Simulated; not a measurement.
Reactions of `C=N[SiH2][TeH]`.

Isolated molecules relaxed with PBE0-D4/def2-TZVP; ΔE leaves out vibrations. CCSD(T)/CBS is the MP2 limit (def2-TZVPP, def2-QZVPP) plus CCSD(T) − MP2 in def2-TZVPP, frozen cores. This one scheme is used for every species. Functionals use def2-TZVPP. B3LYP here is the variant with VWN-RPA as its local correlation; programs differ in this. def2 core potentials past Kr. For Ge, Te outer-core shells are correlated without core-valence functions, which leaves a few kJ/mol of doubt a bond. Scalar relativity is left out up to krypton. Each species was taken in one conformer, which may not be the lowest.

| reaction | CCSD(T)/CBS(def2) (kJ/mol) |
| --- | --- |
| `C=N[SiH2][TeH]` → `C1N[SiH2][Te]1` | -25 |
| `C=N[SiH2][TeH]` + H–F → `F[SiH2][TeH]` + `C=N` | ? |
| `C=N[SiH2][TeH]` + `C[CH2][GeH]([F])[Cl]` → `CC[SiH2][TeH]` + `C=[N][GeH]([F])[Cl]` | ? |
| `C=N[SiH2][TeH]` + `CB(N)F` → `C=N[SiH2]F` + `CB(N)[TeH]` | 10 |
| `C=N[SiH2][TeH]` + SiH₄ → `[SiH3][SiH2][TeH]` + `C=N` | 41 |
| `C=N[SiH2][TeH]` + `[NH2][Al]([F])[F]` → `[NH2][Al]([F])[TeH]` + `C=N[SiH2]F` | -7 |
| `C=N[SiH2][TeH]` + `C=C[SiH3]` → `[SiH3][SiH2][TeH]` + `C=CN=C` | 66 |
| `C=N[SiH2][TeH]` + `O[SiH3]` → `C=N[SiH2]O[SiH3]` + H₂Te | -50 |
| `C=N[SiH2][TeH]` + H₂ → `[SiH3][TeH]` + `C=N` | 28 |
| `C=N[SiH2][TeH]` + NH₃ → `C=N[SiH2]N` + H₂Te | ? |

Fill in the missing values. (Best estimate.)

The calculation gave: `C=N[SiH2][TeH]` + H–F → `F[SiH2][TeH]` + `C=N`: -80.7 kJ/mol; `C=N[SiH2][TeH]` + `C[CH2][GeH]([F])[Cl]` → `CC[SiH2][TeH]` + `C=[N][GeH]([F])[Cl]`: +33.5 kJ/mol; `C=N[SiH2][TeH]` + NH₃ → `C=N[SiH2]N` + H₂Te: +17.3 kJ/mol.

Largest T1 diagnostic: 0.013, for `C=N[SiH2]F`.

Wall-clock times of runs on species here (2 to 12 atoms): PBE0-D4/def2-TZVPP single point (24 runs), 0.05 to 6 s each; PBE0-D4/def2-TZVP vibrational analysis (19 runs), 0.15 s to 3.1 min each. They ran on 2 to 4 threads of various AMD EPYC, Arm Neoverse and Intel Xeon processors (where recorded). Some hosts were shared with other jobs. The program was a development build.
